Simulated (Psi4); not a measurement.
acetic acid (C2H4O2), singlet, at a GFN2-xTB geometry.

Psi4 was given this input:
```
memory 2 GB

molecule {
0 1
  C    -0.00315599    0.15499744    0.00211695
  O     0.17039265    1.34242476    0.01690963
  O    -1.22753391   -0.39207402    0.00355055
  H    -1.90744240    0.29943580    0.01779441
  C     1.07040744   -0.89412184   -0.01979608
  H     2.04770176   -0.42261924   -0.02046975
  H     0.96302272   -1.53432562    0.85236222
  H     0.95033928   -1.51055050   -0.90729357
}

set basis 6-31g
set freeze_core true

energy('mp2')
print_variables()
```

Task: Give the MP2 correlation energy at the level MP2/6-31G run with Psi4 1.11.

Result: -0.4236 Eh

Task: Predict the nuclear repulsion energy from MP2/6-31G.

Result: 121.6529 Eh

Task: Estimate the total energy that MP2/6-31G returns for this input.

Result: -228.123300 Ha

Task: Give the number of basis functions at the level MP2/6-31G.

Result: 44
